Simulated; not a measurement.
Compare A (`C=C[SiH2]I`) with its isomer B (`[SiH3]/C=C/I`).

Calculated with an electronic-structure code (gas phase, PBE0-D4/def2-TZVP geometries, no zero-point term in ΔE). CBS: MP2 limit from def2 TZ/QZ plus the TZ coupled-cluster correction, frozen cores. Functionals use def2-TZVPP. B3LYP here is the variant with VWN-RPA as its local correlation; programs differ in this. Elements past krypton have def2 core potentials. For I outer-core shells are correlated without core-valence functions, which leaves a few kJ/mol of doubt a bond. One conformer a species, not always the lowest.

(1) Which isomer does CCSD(T)/CBS put lower? Give the gap. (Estimate.)

(2) Give E(B) − E(A) in kJ/mol with CCSD(T)/def2-TZVPP, B2PLYP, ωB97M-V, B3LYP, B3LYP-D4, PBE0-D4, r2SCAN-D4. (Best estimate.)

Largest T1 diagnostic: 0.011.

Results:

(1) The calculation gave: A, by 127.8 kJ/mol.

(2) The calculation gave: CCSD(T)/def2-TZVPP 121.8, B2PLYP 123.8, ωB97M-V 129.9, B3LYP 122.9, B3LYP-D4 123.4, PBE0-D4 129.0, r2SCAN-D4 125.9. None reverses the order clearly.

From PBE to PBE0 (25 % exact exchange), in def2-TZVPP and without D4, E(B) − E(A) moves by +9.0 kJ/mol. In def2-TZVPP, CCSD(T) changes the Hartree–Fock value by −19.6 kJ/mol (the triples alone add −3.5 kJ/mol) and MP2 changes it by −16.6 kJ/mol.

Wall times of runs on species here (9 atoms): PBE0-D4/def2-TZVPP single point (2 runs), 1.5 to 2.6 s each; PBE0-D4/def2-TZVP vibrational analysis, 1.8 min. They ran on 4 threads of Arm Neoverse V1 or Intel Xeon 6975P-C (where recorded). Some hosts were shared with other jobs. The program was a development build.
